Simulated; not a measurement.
`C=[CH][SnH2][CH3]` + ethanol → `CC[O][SnH2][CH3]` + ethylene  (ligand exchange at the Sn–C bond)

Computed with an electronic-structure code on PBE0-D4/def2-TZVP structures; ΔE is electronic, products minus reactants. CBS: MP2 limit from def2 TZ/QZ plus the TZ coupled-cluster correction, frozen cores. This one scheme is used for every species. Functionals use def2-TZVPP. B3LYP here is the variant with VWN-RPA as its local correlation; programs differ in this. def2 core potentials past Kr. For Sn outer-core shells are correlated without core-valence functions, which leaves a few kJ/mol of doubt a bond. Each species was taken in one conformer, which may not be the lowest.

```csv
level,ΔE (kJ/mol),difference from CCSD(T)/CBS
PBE-D4,-37.7,3.7
B3LYP-D4,-44.8,-3.4
ωB97X-V,-42.4,-1.0
ωB97M-V,-39.4,2.0
r2SCAN,-43.4,-2.0
PBE0,-35.5,5.9
B3LYP,-45.6,-4.2
HF/def2-TZVPP,-48.4,-7.0
MP2/def2-TZVPP,-36.1,5.3
CCSD(T)/def2-TZVPP,-37.0,4.4
HF/def2-QZVPP,-50.2,-8.8
MP2/def2-QZVPP,-39.2,2.2
SCS-MP2/def2-QZVPP,-43.0,-1.6
HF/CBS(def2),-50.5,-9.1
MP2/CBS(def2),-40.5,0.9
CCSD/CBS(def2),-42.0,-0.6
CCSD(T)/CBS,-41.4,0
```

Largest T1 diagnostic among the species: 0.012.

In def2-TZVPP, CCSD(T) changes the Hartree–Fock value by +11.4 kJ/mol (the triples alone add +0.5 kJ/mol) and MP2 changes it by +12.4 kJ/mol.

CCSD(T)/CBS has its own doubt, a few kJ/mol and more with outer-core shells, so smaller differences from it don't rank the levels.

Wall-clock times of runs on species here (6 to 15 atoms): PBE-D4/def2-TZVPP single point (4 runs), 0.65 to 16 s each on 2 to 4 threads, plus one NVIDIA H100 GPU for one of the runs; PBE0-D4/def2-TZVP vibrational analysis (3 runs), 12 s to 1.9 min each on 2 to 4 threads. They ran on AMD EPYC 7R13 or Intel Xeon Platinum 8581C (where recorded). Some hosts and some GPUs were shared, and the program was a development build.
